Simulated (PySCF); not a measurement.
## C4H10F4O2Ti: core ionisation energies

Species: TiF4(dme), C4H10F4O2Ti (singlet state).
Geometry (PBE0-D3(BJ)/def2-SVP, Å), atoms numbered from 1 in this order:
```xyz
21
C4H10F4O2Ti angstrom
Ti    -1.312   -1.239   -0.020
F     -0.976   -0.927    1.707
F     -0.951   -0.892   -1.736
O      0.966   -0.989    0.008
C      1.680   -1.542   -1.081
C      1.314    0.335    0.371
C      0.394    1.313   -0.334
O     -0.952    1.019   -0.002
C     -1.492    1.738    1.090
H      2.754   -1.583   -0.837
H      1.517   -0.972   -2.008
H      1.296   -2.560   -1.221
H      1.187    0.400    1.462
H      2.370    0.534    0.126
H      0.636    2.353   -0.062
H      0.475    1.206   -1.425
H     -1.490    2.816    0.862
H     -0.939    1.540    2.022
H     -2.525    1.390    1.214
F     -3.030   -0.956   -0.001
F     -1.109   -2.968   -0.063
```

The calculation used PySCF, delta-SCF UKS SCAN, pcX-2 on the ionised atom (unc-x2c-TZVPall on a metal), pcseg-1 elsewhere, spin-free X2C. Vertical ΔSCF values, vacuum level as zero.

What binding energy does each computed site have?

```
atom(s)                     environment     level  binding energy (eV)  2p1/2 (eV)  above the level's lowest (eV)  count
F20/F21           fluorine bonded to Ti      F 1s               690.93           –                          +0.53      2
  F2/F3           fluorine bonded to Ti      F 1s               690.40           –                           0.00      2
  O4/O8     oxygen bonded to 2 C and Ti      O 1s               539.64           –                           0.00      2
    Ti1  titanium bonded to 4 F and 2 O  Ti 2p3/2               464.65      470.37                           0.00      1
  C6/C7   carbon bonded to C, O and 2 H      C 1s               293.06           –                          +0.25      2
  C5/C9      carbon bonded to O and 3 H      C 1s               292.81           –                           0.00      2
```

The listed C 1s values span 0.25 eV, from C5/C9 (bonded to O and 3 H) to C6/C7 (bonded to O, C and 2 H).

Lowest listed F 1s: F2/F3, bonded to Ti. Highest, 0.53 eV above it: F20/F21, bonded to Ti.

Give the binding energy of F 1s of F20/F21 in hartree and in kJ/mol.

690.93 eV = 25.3912 Eh = 66665 kJ/mol.

Atoms equivalent by their bonding share one computed value, that of the first of them. The 2p values add to the ΔSCF energy of one spin-free hole a correction within the shell (spin–orbit coupling, ligand field). 2p1/2 minus 2p3/2 (ligand field included): Ti 5.72 eV. Satellites of the metal's 2p lines aren't described. Geometry: PBE0-D3(BJ)/def2-SVP; no solvent, vibrations or thermal averaging. Metal 2p energies of this one-determinant scheme are less reliable than its 1s energies.

The PySCF run behind this (21 atoms in its input) took 87 s (wall time) on 2 threads of Intel Xeon Platinum 8559C, with a peak memory of 1.5 GiB. The host was shared with other jobs.
